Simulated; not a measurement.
PBE against PBE0 for [Mo(O)2Cl]+. Each level is taken at its own relaxed geometries (where no basis is named, def2-TZVP with def2 ECPs; DFT functionals carry a dispersion term only where D3 is named).

The structure compared is the lowest at PBE0 among those that both levels reach and that pass the checks made (modes over 15 cm⁻¹, clear bonding, no singlet with degenerate open orbitals and, where defined, T1 under 0.022 for singlets or 0.03 for open shells and <S²> within 0.1 of the pure value). Its geometry at PBE:

```xyz
4

Mo     0.2250     0.3313     0.3632
O      1.4839    -0.4996    -0.3508
O     -0.5972    -0.8276     1.2382
Cl    -1.1118     0.9959    -1.2506
```
Charge +1, spin multiplicity 1.

```csv
quantity,PBE,r2SCAN,B3LYP (VWN5),PBE0
mean Cl–Mo bond of the singlet (Å),2.198,2.190,2.203,___
mean O–Mo bond of the singlet (Å),1.669,1.656,1.656,___
highest mode of the singlet (cm⁻¹),1046,1086,1087,___
harmonic zero-point energy of the singlet (kcal/mol),4.78,4.94,4.90,___
```

**Question.** Estimate the withheld PBE0 values from the levels shown.

**Answer.** 
- mean Cl–Mo bond of the singlet (Å), PBE0: 2.184
- mean O–Mo bond of the singlet (Å), PBE0: 1.641
- highest mode of the singlet (cm⁻¹), PBE0: 1124
- harmonic zero-point energy of the singlet (kcal/mol), PBE0: 5.05

PBE − PBE0: mean Cl–Mo bond of the singlet (Å) +0.015; mean O–Mo bond of the singlet (Å) +0.028; highest mode of the singlet (cm⁻¹) -78; harmonic zero-point energy of the singlet (kcal/mol) -0.27.

From some starts the two end differently, for example:
- multiplicity 3: PBE gives same bonds, pyramidal, angles summing to 332° (Cs minimum); PBE0 gives same bonds, pyramidal, angles summing to 335° (C1 minimum, +46.8 kcal/mol above the structure compared).

Open shells are unrestricted. Singlets are unrestricted at PBE, r2SCAN, B3LYP (VWN5), PBE0. Only some starts were tried; other isomers or loose complexes may lie lower. Modes are matched by rank, not by symmetry. The multiplicity alone is fixed; the levels may sit in different spatial states. 

PBE0 is itself an approximate functional, so these are differences between two approximations. Differences are taken before rounding.
Like structures have the same bonds, angles within 12° and torsions within 30°; open shells and d-metal species must also agree within 0.045 Å and 12 % in the top mode, and such a diatomic may not be both longer by over 0.015 Å and stiffer by over 3 % at one level, to screen out the grossest mismatches of electronic state.
Spin–orbit coupling is left out, which matters for heavy atoms.
Bonds are judged by distance (1.2 times the sum of covalent radii, 1.32 for bridging hydrogen, 1.5 where pieces are held stiffly; atoms across a flat four-ring of two O, N, S or halogen bridges, and doubly bridged s-block atoms, are not joined).
